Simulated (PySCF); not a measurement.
Compound: C3H11NSi2.
Atom-mapped SMILES: `[NH2:1][Si@@H:2]([SiH3:3])[CH:4]1[CH2:5][CH2:6]1` (hydrogens: H7, H8 on N1; H9 on Si2; H10, H11, H12 on Si3; H13 on C4; H14, H15 on C5; H16, H17 on C6)

The same species was optimised twice, with GFN2-xTB and with PBE0-D3(BJ)/def2-SVP (PySCF), and the same property calculations (PySCF, gas phase) were run on both structures.

```
      coordinate  GFN2-xTB  PBE0-D3(BJ)/def2-SVP  change
     Si2–Si3 (Å)     2.305                 2.347  +0.042
      Si2–C4 (Å)     1.888                 1.869  -0.019
      N1–Si2 (Å)     1.729                 1.742  +0.013
       C4–C6 (Å)     1.501                 1.511  +0.010
       C4–C5 (Å)     1.502                 1.509  +0.007
       C5–C6 (Å)     1.492                 1.492   0.000
  Si3–Si2–C4 (°)     112.2                 109.7    -2.5
   N1–Si2–C4 (°)     106.2                 108.5    +2.3
   Si2–C4–C6 (°)     122.3                 120.6    -1.7
  N1–Si2–Si3 (°)     106.3                 107.3    +1.0
   Si2–C4–C5 (°)     120.2                 119.3    -0.9
    C5–C4–C6 (°)      59.6                  59.2    -0.4
    C4–C5–C6 (°)      60.2                  60.5    +0.3
    C4–C6–C5 (°)      60.2                  60.4    +0.2
N1–Si2–C4–C5 (°)       -41                   -47      -6
```

Rotational constants: A = 3647, B = 1368, C = 1175 MHz (GFN2-xTB) against A = 3411, B = 1417, C = 1185 MHz (PBE0-D3(BJ)/def2-SVP). Point groups within 0.08 Å: C1 and C1.

On the GFN2-xTB structure: HOMO (eV) -7.24 [PBE0/pcSseg-1]; LUMO (eV) 0.10 [PBE0/pcSseg-1]; dipole (D) 1.34 [PBE0/pcSseg-1]; GIAO shielding of N1 (ppm) 265.6 [PBE0/pcSseg-1]; GIAO shielding of Si2 (ppm) 379.2 [PBE0/pcSseg-1]; GIAO shielding of Si3 (ppm) 469.4 [PBE0/pcSseg-1]; GIAO shielding of C4 (ppm) 189.4 [PBE0/pcSseg-1]; GIAO shielding of C5 (ppm) 184.6 [PBE0/pcSseg-1]; GIAO shielding of C6 (ppm) 183.3 [PBE0/pcSseg-1].

Q: What do these properties become on the PBE0-D3(BJ)/def2-SVP structure?

A: 
```csv
property,level,on GFN2-xTB,on PBE0-D3(BJ)/def2-SVP,change
HOMO (eV),PBE0/pcSseg-1,-7.24,-7.37,-0.13
LUMO (eV),PBE0/pcSseg-1,0.10,0.19,+0.09
dipole (D),PBE0/pcSseg-1,1.34,1.29,-0.05
"energy, GFN2-xTB geometry as zero (kcal/mol)",PBE0/pcSseg-1,0.0,-2.6,-2.6
GIAO shielding of N1 (ppm),PBE0/pcSseg-1,265.6,264.1,-1.5
GIAO shielding of Si2 (ppm),PBE0/pcSseg-1,379.2,378.0,-1.2
GIAO shielding of Si3 (ppm),PBE0/pcSseg-1,469.4,462.7,-6.7
GIAO shielding of C4 (ppm),PBE0/pcSseg-1,189.4,189.2,-0.2
GIAO shielding of C5 (ppm),PBE0/pcSseg-1,184.6,182.0,-2.6
GIAO shielding of C6 (ppm),PBE0/pcSseg-1,183.3,181.7,-1.6
```

The heavy atoms differ by 0.079 Å rms after alignment. Among the bonds compared Si2–Si3 changes most (+0.042 Å). Changes are differences of the printed values. Neither structure is proved a minimum here.

The values belong to the conformer `[NH2:1][Si@@H:2]([SiH3:3])[CH:4]1[CH2:5][CH2:6]1`: N1–Si2–C4–C5 -47°, H–N1–Si2–Si3 27°, H–N1–Si2–Si3 166°.

Wall time of the runs with 17 atoms in the input: PBE0/pcSseg-1 NMR shielding (2 runs), 21 to 54 s each; PBE0-D3(BJ)/def2-SVP geometry optimisation, 2.4 min. They ran on one thread of Intel Xeon Platinum 8375C (where recorded). The times give a sense of scale, and aren't a controlled comparison. Some hosts were shared, so the times are rough.
